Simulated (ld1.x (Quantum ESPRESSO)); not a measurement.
Mg (Z = 12) TM: all-electron and pseudo phase curves

```json
{"Element": "magnesium", "Generator": "ld1.x (Quantum ESPRESSO) 7.5", "Type": "norm-conserving Troullier–Martins (Kleinman–Bylander form)", "Functional": "PBE", "Relativity": "non-relativistic", "Frozen core": "[He]", "Valence charge": "10", "Reference configuration": "2s2 2p6 3s2 3p0", "Partial waves": "2s (bound): rc 0.95 bohr; 3d channel at 0.1 Ry: rc 1.20 bohr; 2p (bound): rc 1.25 bohr", "Local potential": "the p channel", "Core correction": "none"}
```

Occupied shells without a wave of their own: 3s. They enter only through the test configuration that unscreens the potential.

The phase is arctan(r·u′/u) with u = r·R(r), unwrapped; energies in Ry, scanned from -8 to 5 Ry. A pole is an energy at which the radial function vanishes at the test radius. The pseudo phase is shifted by a multiple of π to meet the all-electron one at the reference energy, and phase errors are pseudo minus all-electron; the curves can meet again beyond the range given. Levels narrower than the energy grid can be missing from the lists of poles.

```
channel  radius (bohr)  reference energy (Ry)  poles, all-electron  poles, pseudo  unbroken range about the reference energy with phases within 0.05 rad  phase error 1 Ry above the reference energy (rad)
      s           1.34                  -5.85                -5.07          -5.05                                                              below 0.6                                             +0.004
      p           1.34                  -3.43                -2.64          -2.61                                                              below 0.6                                             +0.010
      d           1.34                   0.10                 none           none                                                        the whole range                                             -0.000
```

Phases in the p channel:

```
E (Ry)  all-electron  pseudo
 -8.00         1.263   1.270
 -7.52         1.246   1.254
 -7.04         1.226   1.234
 -6.56         1.200   1.209
 -6.08         1.164   1.175
 -5.60         1.113   1.126
 -5.12         1.029   1.046
 -4.64         0.865   0.886
 -4.16         0.418   0.447
 -3.68        -0.704  -0.698
 -3.20        -1.335  -1.333
 -2.72        -1.550  -1.543
 -2.24        -1.654  -1.643
 -1.76        -1.720  -1.705
 -1.28        -1.770  -1.749
 -0.80        -1.811  -1.785
 -0.32        -1.849  -1.817
  0.16        -1.888  -1.847
  0.64        -1.928  -1.878
  1.12        -1.972  -1.909
  1.60        -2.023  -1.943
  2.08        -2.085  -1.980
  2.56        -2.161  -2.023
  3.04        -2.259  -2.074
  3.52        -2.389  -2.135
  4.00        -2.565  -2.209
  4.48        -2.801  -2.303
  4.96        -3.096  -2.424
```

The calculation behind this took 1.1 s of wall time on one thread (processor not recorded).
